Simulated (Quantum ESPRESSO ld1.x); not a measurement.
Ra, 88 electrons, occupied as [Rn] 7s1 6f1 (not the ground configuration).

All-electron calculation, scalar-relativistic Kohn-Sham, LDA (Slater exchange, Perdew-Wang correlation), spin-polarised, spherical densities, point nucleus; open shells are filled with parallel spins first. Program: ld1.x of Quantum ESPRESSO 7.5.

Energy parts (eV):
part                      energy
total                  -679233.2
kinetic                 785688.1
electron-nucleus      -1708921.0
Hartree                 255523.4
exchange-correlation    -11523.8

Orbitals (lengths in bohr, moments of r in powers of bohr; r(max) is where P^2 peaks; r(90%) holds 90 % of the orbital's charge):
\begin{tabular}{lrrrrrr}
orbital & occ. & eigenvalue (eV) & <1/r> & <r^2> & r(max) & r(90%) \\ \hline
1s up & 1 & -104169 & 113.7 & 0.0002961 & 0.0088 & 0.0268 \\
1s down & 1 & -104169 & 113.7 & 0.0002961 & 0.0088 & 0.0268 \\
2s up & 1 & -19147.9 & 26.75 & 0.004451 & 0.051 & 0.0954 \\
2s down & 1 & -19147.9 & 26.75 & 0.004451 & 0.051 & 0.0954 \\
2p up & 3 & -16133.0 & 22.82 & 0.003898 & 0.044 & 0.0922 \\
2p down & 3 & -16133.0 & 22.82 & 0.003898 & 0.044 & 0.0922 \\
3s up & 1 & -4751.98 & 9.887 & 0.02854 & 0.145 & 0.232 \\
3s down & 1 & -4751.97 & 9.887 & 0.02854 & 0.145 & 0.232 \\
3p up & 3 & -3905.52 & 8.769 & 0.03015 & 0.147 & 0.241 \\
3p down & 3 & -3905.51 & 8.769 & 0.03015 & 0.147 & 0.241 \\
3d up & 5 & -3121.36 & 8.179 & 0.02503 & 0.120 & 0.227 \\
3d down & 5 & -3121.35 & 8.179 & 0.02503 & 0.120 & 0.227 \\
4s up & 1 & -1167.61 & 4.297 & 0.1335 & 0.327 & 0.492 \\
4s down & 1 & -1167.61 & 4.297 & 0.1335 & 0.327 & 0.492 \\
4p up & 3 & -890.734 & 3.814 & 0.1546 & 0.347 & 0.533 \\
4p down & 3 & -890.726 & 3.814 & 0.1546 & 0.347 & 0.533 \\
4d up & 5 & -595.567 & 3.443 & 0.1702 & 0.351 & 0.570 \\
4d down & 5 & -595.558 & 3.443 & 0.1702 & 0.351 & 0.570 \\
4f up & 7 & -276.305 & 3.087 & 0.1773 & 0.308 & 0.606 \\
4f down & 7 & -276.295 & 3.087 & 0.1772 & 0.308 & 0.606 \\
5s up & 1 & -246.063 & 1.897 & 0.5974 & 0.686 & 1.03 \\
5s down & 1 & -246.039 & 1.897 & 0.5974 & 0.686 & 1.03 \\
5p up & 3 & -163.116 & 1.636 & 0.7654 & 0.765 & 1.18 \\
5p down & 3 & -163.084 & 1.636 & 0.7653 & 0.765 & 1.18 \\
5d up & 5 & -72.7760 & 1.322 & 1.131 & 0.880 & 1.46 \\
5d down & 5 & -72.7287 & 1.323 & 1.131 & 0.880 & 1.46 \\
6s up & 1 & -38.7645 & 0.7813 & 3.127 & 1.51 & 2.39 \\
6s down & 1 & -38.6763 & 0.7820 & 3.118 & 1.51 & 2.38 \\
6p up & 3 & -20.2988 & 0.6131 & 4.952 & 1.83 & 3.05 \\
6p down & 3 & -20.1396 & 0.6162 & 4.888 & 1.83 & 3.02 \\
7s up & 1 & -6.3573 & 0.2910 & 20.55 & 3.83 & 6.14 \\
7s down & 0 & -5.7396 & 0.2900 & 21.00 & 3.83 & 6.25 \\
6f up & 1 & -0.4431 & 0.1019 & 422.6 & 19.9 & 27.5 \\
6f down & 0 & -0.2910 & 0.2503 & 320.2 & 1.48 & 28.5 \\
\end{tabular}

The highest occupied level is 6f up at -0.443 eV. The configuration is held as typed, so some empty levels lie below it. Spin moment in Bohr magnetons: 2. Summed over all electrons, <r^2> = 501.9 bohr^2, which gives a Langevin (diamagnetic) susceptibility term of -398 x 10^-6 cm^3/mol.

Timing: the calculation behind this needed 4 s of wall time on one thread (processor not recorded).
